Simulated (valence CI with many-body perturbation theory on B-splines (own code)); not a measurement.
## Ra VII: calculated level list

Computed by relativistic CI+MBPT: four valence electrons over a frozen Dirac-Fock core [Xe] 4f14 5d10, a basis of 9 s, 9 p, 8 d, 6 f, 3 g, 1 h functions for each j, with the one-electron correlation potential Σ1 (screened to all orders), the two-electron term Σ2, the three-electron term Σ3, Breit, model QED; selected single and double excitations, second order for the rest, scaled by the run's own slope (own B-spline code, finite nucleus).

Against measured spectra of neutral and singly charged lanthanides and actinides this method errs by a few hundred cm⁻¹ within a configuration and by up to about 5,000 between configurations. No measured spectrum was set against this ion. As an estimate, levels hold to about 250 cm⁻¹ or 0.2 % of their energy and the worst to 1 %, as in measured heavy ions of charge 2 to 7; those with d or f electrons hold less well.

Levels 1 to 31 of 31, with energies above the lowest level, (6s^2 6p1/2^2) J=0. "Leading %" is the weight of the configuration and term that name the level; weights of strongly mixed levels are sums over their largest components and can fall short. In the jj column 3d3/2^4 stands for four electrons in 3d with j = 3/2. Lifetimes count E1, E2, E3, M1 and M2 decay at the calculated energies, and are blank where another channel may lead or the interval is too uncertain; long ones can be off by a factor of two.

```
No.  Configuration  Term  J  E (cm⁻¹)  Leading %  Lifetime      g    Second component               Leading jj
  1        6s2 6p2    3P  0       0.0         74                      24 % 6s2 6p2 1S      6s^2 6p1/2^2 (98 %)
  2        6s2 6p2    3P  1     52432         98    523 μs  1.501                      6s^2 6p1/2 6p3/2 (98 %)
  3        6s2 6p2    1D  2     58699         58   8.36 ms  1.204     40 % 6s2 6p2 3P  6s^2 6p1/2 6p3/2 (97 %)
  4        6s2 6p2    3P  2    116590         58    231 μs  1.296     39 % 6s2 6p2 1D      6s^2 6p3/2^2 (97 %)
  5        6s2 6p2    1S  0    132720         73    131 μs            24 % 6s2 6p2 3P      6s^2 6p3/2^2 (96 %)
  6         6s 6p3   5S°  2    175080         48   2.08 ns  1.685     34 % 6s 6p3 3P°  6s 6p1/2^2 6p3/2 (87 %)
  7      5f 6s2 6p    3G  3    195140         69   68.9 μs  0.833   23 % 5f 6s2 6p 1F  5f5/2 6s^2 6p1/2 (98 %)
  8         6s 6p3   3D°  1    195310         47    194 ps  0.937     20 % 6s 6p3 3P°  6s 6p1/2^2 6p3/2 (82 %)
  9      5f 6s2 6p    3D  3    202260         44    744 ns  1.173   34 % 5f 6s2 6p 3F  5f7/2 6s^2 6p1/2 (97 %)
 10      5f 6s2 6p    3F  2    204250         57   2.60 μs  0.840   20 % 5f 6s2 6p 1D  5f5/2 6s^2 6p1/2 (95 %)
 11      5f 6s2 6p    3G  4    204480         48   74.4 μs  1.100   30 % 5f 6s2 6p 3F  5f7/2 6s^2 6p1/2 (96 %)
 12         6s 6p3   3D°  2    221800         41   31.3 ns  1.467     34 % 6s 6p3 5S°  6s 6p1/2 6p3/2^2 (77 %)
 13      6s2 6p 6d   3F°  2    225560         63   2.59 ns  0.809  24 % 6s2 6p 6d 1D°  6s^2 6p1/2 6d3/2 (91 %)
 14         6s 6p3   3D°  3    232620         64   1.77 ns  1.286  16 % 6s2 6p 6d 3D°  6s 6p1/2 6p3/2^2 (64 %)
 15      6s2 6p 6d   3D°  1    243320         49   27.1 ps  0.958  17 % 6s2 6p 6d 1P°  6s^2 6p1/2 6d3/2 (74 %)
 16      6s2 6p 6d   3P°  2    248360         29   63.0 ps  1.178     22 % 6s 6p3 3D°  6s^2 6p1/2 6d5/2 (64 %)
 17      6s2 6p 6d   3F°  3    248640         50   93.1 ps  1.158     27 % 6s 6p3 3D°  6s^2 6p1/2 6d5/2 (63 %)
 18         6s 6p3   3P°  0    248860         91    378 ps          6 % 6s2 6p 6d 3P°  6s 6p1/2 6p3/2^2 (91 %)
 19      5f 6s2 6p    1F  3    253980         41   1.86 μs  0.957   30 % 5f 6s2 6p 3F  5f5/2 6s^2 6p3/2 (88 %)
 20         6s 6p3   3P°  1    256360         39   84.2 ps  1.207     26 % 6s 6p3 3D°  6s 6p1/2 6p3/2^2 (74 %)
 21      5f 6s2 6p    3F  4    257240         57   1.67 μs  1.166   40 % 5f 6s2 6p 3G  5f7/2 6s^2 6p3/2 (56 %)
 22      5f 6s2 6p    3G  5    259420         98    540 μs  1.200                      5f7/2 6s^2 6p3/2 (98 %)
 23         6s 6p3   1D°  2    261060         48   51.8 ps  1.171  12 % 6s2 6p 6d 3D°  6s 6p1/2 6p3/2^2 (60 %)
 24      5f 6s2 6p    3D  2    261170         57   1.16 μs  0.976   35 % 5f 6s2 6p 3F  5f5/2 6s^2 6p3/2 (94 %)
 25      5f 6s2 6p    3D  3    261380         53    457 ns  1.203   28 % 5f 6s2 6p 3F  5f7/2 6s^2 6p3/2 (87 %)
 26      5f 6s2 6p    3D  1    264480         98   1.68 μs  0.498                      5f5/2 6s^2 6p3/2 (98 %)
 27         6s 6p3   3S°  1    264830         37   52.1 ps  1.406     23 % 6s 6p3 1P°  6s 6p1/2 6p3/2^2 (82 %)
 28      5f 6s2 6p    1G  4    269880         76   1.29 μs  1.034   11 % 5f 6s2 6p 3F  5f5/2 6s^2 6p3/2 (54 %)
 29      5f 6s2 6p    1D  2    274440         70    452 ns  1.016   21 % 5f 6s2 6p 3D  5f7/2 6s^2 6p3/2 (93 %)
 30      6s2 6p 7s   3P°  0    279270         97   56.9 ps                                6s^2 6p1/2 7s (97 %)
 31      6s2 6p 7s   3P°  1    280750         63   40.4 ps  1.345  29 % 6s2 6p 7s 1P°     6s^2 6p1/2 7s (91 %)
```

The ionisation energy to 6s2 6p 2P°_1/2 of the next ion comes out as 84.003 eV (NIST: 82 ± 2 eV (theoretical)). All 31 levels together are meant to be complete up to 291950 cm⁻¹.

Run time: the run behind this took 3.9 min on one thread of Arm Neoverse N1. The host was shared, so the time is rough.
